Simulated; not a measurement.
Reaction (formal exchange of groups at a B–Zn bond): `[BH2][Zn][CH2]C` + `OC(F)[SiH3]` → `B[SiH2]C(O)F` + `C[CH2][ZnH]`

Isolated molecules relaxed with PBE0-D4/def2-TZVP; ΔE leaves out vibrations. CCSD(T)/CBS is the MP2 limit (def2-TZVPP, def2-QZVPP) plus CCSD(T) − MP2 in def2-TZVPP, frozen cores. Functionals use def2-TZVPP. B3LYP here is the variant with VWN-RPA as its local correlation; programs differ in this. Scalar relativity is left out up to krypton. One conformer a species, not always the lowest.

```tsv
level	ΔE (kcal/mol)	difference from CCSD(T)/CBS
PBE-D4	-3.0	-1.9
r2SCAN-D4	-2.8	-1.7
PBE0-D4	-2.9	-1.8
B3LYP-D4	-2.4	-1.3
ωB97X-V	-2.4	-1.3
ωB97M-V	-1.6	-0.5
B2PLYP	-1.4	-0.3
PBE	-2.4	-1.3
r2SCAN	-2.6	-1.5
PBE0	-2.4	-1.3
B3LYP	-1.4	-0.3
HF/def2-TZVPP	-1.9	-0.8
MP2/def2-TZVPP	-1.2	-0.1
SCS-MP2/def2-TZVPP	-1.1	0.0
CCSD/def2-TZVPP	-1.8	-0.7
CCSD(T)/def2-TZVPP	-1.8	-0.7
HF/def2-QZVPP	-1.8	-0.7
MP2/def2-QZVPP	-0.7	0.4
SCS-MP2/def2-QZVPP	-0.7	0.4
HF/CBS(def2)	-1.7	-0.6
MP2/CBS(def2)	-0.5	0.6
CCSD/CBS(def2)	-1.1	0.0
CCSD(T)/CBS	-1.1	0
```

Largest T1 diagnostic among the species: 0.013.

The D4 term adds −1.0 kcal/mol with B3LYP and −0.6 kcal/mol with PBE0; it sums over pairs of atoms, weighted by their polarisabilities, and B3LYP, whose exchange is more repulsive, gets the larger term.

Wall times of runs on species here (9 to 11 atoms): PBE-D4/def2-TZVPP single point (4 runs), 1.8 to 3 s each; B3LYP-D4/def2-TZVPP single point (4 runs), 3.2 to 4.9 s each; MP2/def2-QZVPP single point (2 runs), 18 to 22 s each; PBE0-D4/def2-TZVP vibrational analysis (3 runs), 71 s to 2.2 min each. They ran on 2 to 4 threads of Arm Neoverse V1 or Arm Neoverse V2. The hosts were shared with other jobs. The program was a development build.
